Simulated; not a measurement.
The numbers below are computed, except where a source is named.
Species: Lv. Configuration: [Rn] 5f14 6d8 7s2 7p6 (a chosen configuration; the ground configuration is not known). Level of theory: Dirac Kohn-Sham, BLYP, spin-unpolarised, spherical densities, finite nucleus; open shells fill j = l - 1/2 first; Fermi nuclear charge, rms radius 6.12 fm (estimated from 0.836 A^(1/3) + 0.57 fm) (a radial shooting solver on a logarithmic mesh with Libxc functionals).

Unscreened Slater integrals over Kohn-Sham orbitals (cm^-1). Large and small components are both included.

F0(7p3/2,7p3/2): 64770
F2(7p3/2,7p3/2): 34804
F0(7p3/2,7p1/2): 73741
G2(7p3/2,7p1/2): 31212
F0(7p3/2,7s1/2): 76610
G1(7p3/2,7s1/2): 30782
F0(7p3/2,6d5/2): 80216
F2(7p3/2,6d5/2): 26046
G1(7p3/2,6d5/2): 9320.0
G3(7p3/2,6d5/2): 8000.3
F0(7p1/2,7p1/2): 89892
F0(7p1/2,7s1/2): 96079
G1(7p1/2,7s1/2): 64968
F0(7p1/2,6d5/2): 104870
G3(7p1/2,6d5/2): 24132
F0(7s1/2,7s1/2): 104100
F0(7s1/2,6d5/2): 116590
G2(7s1/2,6d5/2): 40348
F0(6d5/2,6d5/2): 140390
F2(6d5/2,6d5/2): 75783
F4(6d5/2,6d5/2): 51521

Timing: the calculation behind this took 0.2 s (wall time) on one thread (processor not recorded).
